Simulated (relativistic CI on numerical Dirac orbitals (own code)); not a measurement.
# One change at a time: Fl XCII

Base calculation: Dirac-Coulomb-Breit CI, separate exchange-only KLI orbitals for each configuration, QED by a radiative potential, unscaled Slater integrals.

Configuration list (outside the closed core [Ne]): 3s2 3p6 3d5, 3s2 3p5 3d6, 3s2 3p4 3d7, 3s 3p6 3d6, 3p6 3d7, 3s2 3p6 3d4 4s, 3s 3p5 3d7, 3s2 3p6 3d4 4p, 3s2 3p6 3d4 4d, 3s2 3p4 3d6 4s, 3s2 3p5 3d5 4s, 3s2 3p6 3d4 4f, 3s2 3p6 3d3 4s2, 3s2 3p4 3d6 4p, 3s2 3p5 3d5 4p, 3s2 3p6 3d3 4s 4p, 3s2 3p6 3d3 4s 4d, 3s 3p5 3d6 4s, 3s2 3p6 3d4 5s, 3s2 3p5 3d4 4s2, 3s2 3p6 3d3 4p2, 3s 3p6 3d5 4s, 3s2 3p6 3d4 5d, 3s2 3p6 3d4 5g, 3s2 3p6 3d3 4d2, 3p6 3d5 4s2. Levels of other configurations are missing.

The lowest level and the first level of each name with at least 55 % of one term (blank where a level has no safe partner in the second run):

```tsv
Level	Base (eV)	Shift (eV)
3s2 3p6 3d5 2D_5/2	0.00	0.00
3s2 3p6 3d5 2D_3/2	600.16	+6.54
3s2 3p6 3d5 2I_13/2	1066.56	+32.28
3s2 3p6 3d5 4G_9/2	1066.82	+23.75
3s2 3p6 3d5 4D_1/2	1082.06	+15.38
3s2 3p6 3d5 4F_5/2	1101.50	+16.61
3s2 3p6 3d5 2P_3/2	1156.27	+15.59
3s2 3p5 3d6 4H°_13/2	1617.90	+32.07
3s2 3p5 3d6 4I°_15/2	1628.42	+36.68
```

At this charge energies of transitions that change n are usually good to better than 1 %, and those within a shell (Δn = 0) to a few per cent.

Q: One thing was changed in a second run, which moved the levels as shown. Which?
A. valence Slater integrals scaled by 0.9
B. configuration mixing switched off
C. Breit term removed
D. only the first 3 configurations
E. QED terms removed

A: C. Breit term removed. The Breit term mainly narrows fine-structure intervals, so removing it widens them.

LS names give the leading component of a level, which can be under half, so a name can repeat, a term be missing and a line seem to break the LS rules.

Run times: of two timed runs behind this, the shorter took 12 s of wall time and the longer 14 s, on one thread (processor not recorded).
